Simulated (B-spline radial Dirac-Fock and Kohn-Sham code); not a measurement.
Elastic scattering of 86.7 eV electrons by neutral darmstadtium

The computed values come from a B-spline atomic structure program: relativistic (Dirac) partial waves in the static field of the Dirac-Fock atom with Furness-McCarthy exchange, without polarisation or absorption potentials. Below a few hundred eV the neglected polarisation potential matters, most of all at small angles.

The run's input, task.json:

```json
{"items": [{
  "Z": 110,
  "q": 0,
  "cfg": [[1, 0, 2], [2, 0, 2], [2, 1, 6], [3, 0, 2], [3, 1, 6], [3, 2, 10], [4, 0, 2], [4, 1, 6], [4, 2, 10], [4, 3, 14], [5, 0, 2], [5, 1, 6], [5, 2, 10], [5, 3, 14], [6, 0, 2], [6, 1, 6], [6, 2, 9], [7, 0, 1]],
  "A": 282,
  "rrms": 6.0522,
  "do": "elastic",
  "energies": [[86.7, 0]],
  "theta": [0, 10, 20, 30, 40, 50, 60, 70, 80, 90, 100, 110, 120, 130, 140, 150, 160, 170, 180]
}]}
```

Command: `python xray2_run.py task.json out`

```tsv
θ (°)	dσ/dΩ (a₀²/sr)	Sherman function
0	105	0.000
10	79.1	0.016
20	34.9	0.049
30	9.28	0.141
40	2.02	0.240
50	1.54	-0.119
60	1.20	-0.359
70	0.430	-0.776
80	0.275	-0.444
90	0.528	0.013
100	0.470	-0.008
110	0.243	-0.374
120	0.310	-0.501
130	0.429	-0.329
140	0.178	-0.362
150	0.0427	0.424
160	0.909	0.065
170	2.51	0.019
180	3.34	0.000
```

The total elastic cross section is 42.6 a₀², the first transport cross section 8.13 a₀² and the second, weighted with (3/2) sin²θ, 12.0 a₀². The mean deflection is ⟨1 − cos θ⟩ = 0.191, and 6.4 % of the collisions scatter beyond 90°.

On this grid of angles the cross section has minima near 80°, 110°, 150°, from interference among the few low partial waves with large phase shifts.

Phase shifts modulo π (rad) for κ = −1 to −5: 1.179, 1.425, 1.557, 0.951, 1.070.
